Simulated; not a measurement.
Cf, configuration [Rn] 5f10 7s2 (the NIST ground configuration).

All-electron calculation, Dirac Kohn-Sham, BLYP, spin-unpolarised, spherical densities, finite nucleus; open shells fill j = l - 1/2 first; Fermi nuclear charge, rms radius 5.84 fm (estimated from 0.836 A^(1/3) + 0.57 fm). Program: a radial shooting solver on a logarithmic mesh with Libxc functionals.

Energy parts (eV):
total: -900072.59
kinetic: 1142478.39
electron-nucleus: -2360643.44
Hartree: 332805.61
exchange-correlation: -14713.15

Orbitals (lengths in bohr, moments of r in powers of bohr; r(max) is where P^2 peaks):
| orbital | occ. | eigenvalue (eV) | <r^4> | <r^2> | <r> | r(max) |
|---|---|---|---|---|---|---|
| 1s1/2 | 2 | -135116.6 | 1.392e-07 | 0.0002181 | 0.01240 | 0.007213 |
| 2s1/2 | 2 | -25860.21 | 0.00001824 | 0.003177 | 0.05116 | 0.04398 |
| 2p1/2 | 2 | -25028.10 | 0.00001018 | 0.002152 | 0.04100 | 0.03075 |
| 2p3/2 | 4 | -19761.08 | 0.00002156 | 0.003309 | 0.05208 | 0.04049 |
| 3s1/2 | 2 | -6656.330 | 0.0006474 | 0.02061 | 0.1336 | 0.1246 |
| 3p1/2 | 2 | -6268.034 | 0.0005407 | 0.01836 | 0.1249 | 0.1148 |
| 3p3/2 | 4 | -5034.481 | 0.0009323 | 0.02440 | 0.1448 | 0.1340 |
| 3d3/2 | 4 | -4419.299 | 0.0005800 | 0.01815 | 0.1244 | 0.1025 |
| 3d5/2 | 6 | -4178.615 | 0.0006748 | 0.01974 | 0.1301 | 0.1075 |
| 4s1/2 | 2 | -1755.150 | 0.01273 | 0.09429 | 0.2887 | 0.2764 |
| 4p1/2 | 2 | -1575.045 | 0.01272 | 0.09317 | 0.2858 | 0.2716 |
| 4p3/2 | 4 | -1243.297 | 0.02065 | 0.1193 | 0.3240 | 0.3081 |
| 4d3/2 | 4 | -957.3325 | 0.02087 | 0.1167 | 0.3183 | 0.2949 |
| 4d5/2 | 6 | -897.7899 | 0.02374 | 0.1247 | 0.3293 | 0.3050 |
| 4f5/2 | 6 | -520.9935 | 0.02275 | 0.1142 | 0.3132 | 0.2556 |
| 4f7/2 | 8 | -504.6762 | 0.02419 | 0.1179 | 0.3185 | 0.2600 |
| 5s1/2 | 2 | -398.7577 | 0.2121 | 0.3895 | 0.5901 | 0.5648 |
| 5p1/2 | 2 | -325.1867 | 0.2467 | 0.4165 | 0.6088 | 0.5770 |
| 5p3/2 | 4 | -240.8094 | 0.4065 | 0.5340 | 0.6896 | 0.6504 |
| 5d3/2 | 4 | -132.8117 | 0.6420 | 0.6531 | 0.7582 | 0.6915 |
| 5d5/2 | 6 | -120.2794 | 0.7447 | 0.7023 | 0.7862 | 0.7148 |
| 6s1/2 | 2 | -55.4370 | 5.308 | 1.912 | 1.307 | 1.190 |
| 6p1/2 | 2 | -33.8383 | 8.849 | 2.415 | 1.463 | 1.292 |
| 6p3/2 | 4 | -20.9883 | 18.77 | 3.467 | 1.749 | 1.510 |
| 5f5/2 | 6 | -4.4500 | 8.441 | 1.786 | 1.188 | 0.8645 |
| 7s1/2 | 2 | -3.8896 | 509.4 | 17.71 | 3.939 | 3.272 |
| 5f7/2 | 4 | -2.8482 | 11.93 | 2.003 | 1.245 | 0.8831 |
| 7p1/2 | 0 | -1.2213 | 2419 | 36.59 | 5.591 | 4.409 |
| 6d3/2 | 0 | -0.9374 | 820.6 | 17.76 | 3.705 | 2.320 |
| 6d5/2 | 0 | -0.5553 | 1720 | 24.75 | 4.323 | 2.570 |

The highest occupied level is 5f7/2 at -2.848 eV. The density falls to 0.001 e/bohr^3 at r = 5.08 bohr. The electron density at the nucleus is 1.028e+07 e/bohr^3. For comparison, the ionisation energy in NIST's Atomic Spectra Database is 6.282 eV (measured). In exact Kohn-Sham theory the highest level is minus the ionisation energy, but local and semilocal functionals leave it too shallow, through self-interaction and a potential that decays too fast; potentials with the right tail come closer.

Beside tabulated values, note that spin-unpolarised runs miss the spin-polarisation part of the exchange energy of open shells.

Time and hardware: the calculation behind this needed 0.21 s (wall time) on one thread (processor not recorded).
